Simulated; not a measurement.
C$_{8}$H$_{10}$O, SMILES `CCOc1ccccc1`, one more setting.

```yaml
crystal:
  periodic: [false, false, false]
  atoms:
    - {symbol: C, position_ang: [2.498911, -0.856655, -2.024576]}
    - {symbol: C, position_ang: [1.616918, -0.840059, -0.803892]}
    - {symbol: O, position_ang: [0.584187, 0.097473, -1.029342]}
    - {symbol: C, position_ang: [-0.332232, 0.287550, -0.053516]}
    - {symbol: C, position_ang: [-1.325538, 1.227614, -0.324389]}
    - {symbol: C, position_ang: [-2.304985, 1.489651, 0.612853]}
    - {symbol: C, position_ang: [-2.313653, 0.822733, 1.832951]}
    - {symbol: C, position_ang: [-1.326282, -0.109208, 2.097134]}
    - {symbol: C, position_ang: [-0.333237, -0.384703, 1.164523]}
    - {symbol: H, position_ang: [2.932330, 0.129471, -2.200482]}
    - {symbol: H, position_ang: [1.927880, -1.144671, -2.909004]}
    - {symbol: H, position_ang: [3.311903, -1.572881, -1.889228]}
    - {symbol: H, position_ang: [2.189822, -0.554560, 0.087716]}
    - {symbol: H, position_ang: [1.184775, -1.832310, -0.620952]}
    - {symbol: H, position_ang: [-1.305680, 1.739233, -1.279275]}
    - {symbol: H, position_ang: [-3.071623, 2.223145, 0.389583]}
    - {symbol: H, position_ang: [-3.083134, 1.030215, 2.566552]}
    - {symbol: H, position_ang: [-1.319072, -0.637993, 3.043784]}
    - {symbol: H, position_ang: [0.427008, -1.118343, 1.396058]}
basis:
  gaussian: {orbitals: def2-mTZVP}
hamiltonian: {xc: {name: PBE0}}
accuracy: high
output: {forces: true}
```

```sh
$ dft run in.yaml --threads 2 --pin off --events-out ev --progress --plain --max-ram 22528MiB --backend cpu
```

Output, abridged:

```
Functional definition: PBE0
4460 factors; integrals over basis functions are off by at most 5.3e-8 eV
mean field evaluation 1: about -10483.1956 eV, gradient 7.5e1 eV
mean field evaluation 2: about -10481.3849 eV, gradient 7.8e1 eV
mean field evaluation 4: about -10496.0937 eV, gradient 5.5e0 eV
mean field evaluation 8: about -10496.5827 eV, gradient 4.3e-1 eV
mean field evaluation 16: about -10496.5830 eV, gradient 3.5e-4 eV
mean field -10496.58302823 eV, -385.7423114478 hartree, gradient 2.8e-8 eV, S^2 0.000000; 0 other end points of the search recorded, 0 dependent functions left out
reference -10496.58303195 eV, -385.7423115845 hartree; 33, 33 occupied and 173, 173 virtual orbitals, 4460 factors
Total energy: -10496.58303195 eV, -385.7423115845 hartree
Atom 0 at     2.498911    -0.856655    -2.024576 Å, force     0.002343    -0.006067     0.005505 eV/Å
Atom 1 at     1.616918    -0.840059    -0.803892 Å, force     0.056584    -0.054484     0.016662 eV/Å
Atom 2 at     0.584187     0.097473    -1.029342 Å, force     0.038377     0.055990    -0.151966 eV/Å
Atom 3 at    -0.332232     0.287550    -0.053516 Å, force    -0.063674     0.007452     0.075940 eV/Å
Atom 4 at    -1.325538     1.227614    -0.324389 Å, force    -0.017762     0.020229    -0.010886 eV/Å
Atom 5 at    -2.304985     1.489651     0.612853 Å, force    -0.023765     0.020746    -0.005984 eV/Å
Atom 6 at    -2.313653     0.822733     1.832951 Å, force    -0.019192     0.007226     0.015757 eV/Å
Atom 7 at    -1.326282    -0.109208     2.097134 Å, force     0.001453    -0.018913     0.030208 eV/Å
Atom 8 at    -0.333237    -0.384703     1.164523 Å, force    -0.001993    -0.007560     0.017479 eV/Å
Atom 9 at     2.932330     0.129471    -2.200482 Å, force     0.001408    -0.007735    -0.008194 eV/Å
Atom 10 at     1.927880    -1.144671    -2.909004 Å, force     0.010361     0.003475    -0.001676 eV/Å
Atom 11 at     3.311903    -1.572881    -1.889228 Å, force     0.009008    -0.003033    -0.007096 eV/Å
Atom 12 at     2.189822    -0.554560     0.087716 Å, force     0.016788    -0.016800    -0.011390 eV/Å
Atom 13 at     1.184775    -1.832310    -0.620952 Å, force     0.024378    -0.006030    -0.004930 eV/Å
Atom 14 at    -1.305680     1.739233    -1.279275 Å, force    -0.000684     0.009503    -0.015695 eV/Å
Atom 15 at    -3.071623     2.223145     0.389583 Å, force    -0.016210     0.015452    -0.004243 eV/Å
Atom 16 at    -3.083134     1.030215     2.566552 Å, force    -0.018250     0.005197     0.016780 eV/Å
Atom 17 at    -1.319072    -0.637993     3.043784 Å, force    -0.000822    -0.011156     0.021458 eV/Å
Atom 18 at     0.427008    -1.118343     1.396058 Å, force     0.001652    -0.013492     0.022271 eV/Å
Dipole moment:     0.209651    -0.188049     0.042465 e Å
```

Run time 26 s (2 threads of an AMD EPYC 7R13 on a shared host); peak host memory 1.5 GiB.
